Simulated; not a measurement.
Results of a calculation; reference values are marked as such.
The palladium ion Pd6+, 40 electrons, occupied as [Kr] 4d3 5s1 (not the ground configuration). Code: a radial shooting solver on a logarithmic mesh with Libxc functionals. Model: scalar-relativistic Kohn-Sham, BLYP, spin-polarised, spherical densities, finite nucleus; open shells are filled with parallel spins first (spin-orbit coupling, left out, can overturn this in heavy ions); Fermi nuclear charge, rms radius 4.5318 fm.

Radial electron density D(r) = 4 pi r^2 rho(r):

r (bohr),D(r) (e/bohr),spin D(r)
0.00189,3.525,0.00144
0.002165,4.440,0.00181
0.002481,5.572,0.00227
0.002842,6.962,0.00283
0.003256,8.658,0.00351
0.003731,10.71,0.00432
0.004309,13.32,0.00534
0.004936,16.24,0.00647
0.005656,19.64,0.00776
0.006479,23.52,0.00919
0.007423,27.86,0.0107
0.008505,32.60,0.0123
0.009822,37.90,0.0139
0.01125,42.99,0.0153
0.01289,47.87,0.0162
0.01477,52.22,0.0166
0.01692,55.70,0.0161
0.01939,57.98,0.0146
0.02221,58.82,0.0121
0.02565,58.10,0.00845
0.02939,56.19,0.00460
0.03367,53.65,0.00138
0.03858,51.38,0.000315
0.0442,50.39,0.00342
0.05063,51.55,0.0131
0.05848,55.51,0.0330
0.067,61.32,0.0631
0.07676,67.70,0.106
0.08794,72.60,0.162
0.1007,74.01,0.235
0.1154,70.94,0.327
0.1333,63.64,0.452
0.1527,55.57,0.595
0.175,49.74,0.754
0.2005,48.53,0.896
0.2297,51.82,0.970
0.2631,56.68,0.914
0.3039,58.80,0.685
0.3482,54.79,0.356
0.3989,45.13,0.0627
0.457,33.06,-0.00501
0.5236,22.78,0.301
0.5998,16.92,0.989
0.6872,15.25,1.89
0.7936,15.48,2.76
0.9093,14.98,3.20
1.042,12.76,3.20
1.193,9.405,2.87
1.367,6.112,2.40
1.567,3.657,1.93
1.809,2.064,1.45
2.073,1.194,1.01
2.375,0.6518,0.611
2.721,0.3090,0.302
3.117,0.1184,0.118
3.571,0.03469,0.0346
4.124,0.006712,0.00671
4.725,0.0009806,0.000981

D(r) has 4 maxima, at r = 0.0224, 0.0984, 0.299, 0.813 bohr, and minima at 0.0442, 0.193, 0.704 bohr, inside which lie 2.01, 11.06, 29.39 electrons.

Timing: the run behind this took 0.19 s on one thread (processor not recorded).
